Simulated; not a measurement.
Species: Th. Configuration: [Rn] 6d2 7s2.

Calculated with a radial shooting solver on a logarithmic mesh with Libxc functionals: scalar-relativistic Kohn-Sham, BLYP, spin-polarised, spherical densities, finite nucleus; open shells are filled with parallel spins first (spin-orbit coupling, left out, can overturn this in heavy ions); Fermi nuclear charge, rms radius 5.7848 fm.

Energy parts (eV):
total: -719324.73
kinetic: 837550.47
electron-nucleus: -1813175.35
Hartree: 268666.62
exchange-correlation: -12366.48

Orbitals (lengths in bohr, moments of r in powers of bohr; <r^-3> diverges for s and p1/2):
\begin{tabular}{lrrr}
orbital & occ. & eigenvalue (eV) & <r^-3> \\ \hline
1s down & 1 & -109919.1 & - \\
1s up & 1 & -109919.1 & - \\
2s up & 1 & -20385.41 & - \\
2s down & 1 & -20385.38 & - \\
2p up & 3 & -17072.75 & 43290 \\
2p down & 3 & -17072.73 & 43290 \\
3s up & 1 & -5109.140 & - \\
3s down & 1 & -5109.129 & - \\
3p up & 3 & -4183.668 & 10410 \\
3p down & 3 & -4183.656 & 10410 \\
3d up & 5 & -3350.303 & 1180 \\
3d down & 5 & -3350.283 & 1180 \\
4s up & 1 & -1283.957 & - \\
4s down & 1 & -1283.933 & - \\
4p up & 3 & -981.1878 & 2702 \\
4p down & 3 & -981.1657 & 2702 \\
4d up & 5 & -666.2511 & 277.6 \\
4d down & 5 & -666.2248 & 277.6 \\
4f up & 7 & -329.0388 & 61.16 \\
4f down & 7 & -329.0103 & 61.17 \\
5s up & 1 & -282.5664 & - \\
5s down & 1 & -282.4831 & - \\
5p up & 3 & -190.2118 & 619.1 \\
5p down & 3 & -190.1344 & 619.0 \\
5d up & 5 & -90.5516 & 50.99 \\
5d down & 5 & -90.4799 & 50.99 \\
6s up & 1 & -45.7087 & - \\
6s down & 1 & -45.3831 & - \\
6p up & 3 & -23.3093 & 102.1 \\
6p down & 3 & -22.7313 & 104.2 \\
7s up & 1 & -4.4496 & - \\
7s down & 1 & -3.9216 & - \\
6d up & 2 & -3.1751 & 3.921 \\
6d down & 0 & -2.4597 & 3.759 \\
\end{tabular}

The highest occupied level is 6d up at -3.175 eV. The density falls to 0.001 e/bohr^3 at r = 5.46 bohr.

Timing: the calculation behind this needed 0.45 s of wall time on one thread (processor not recorded).
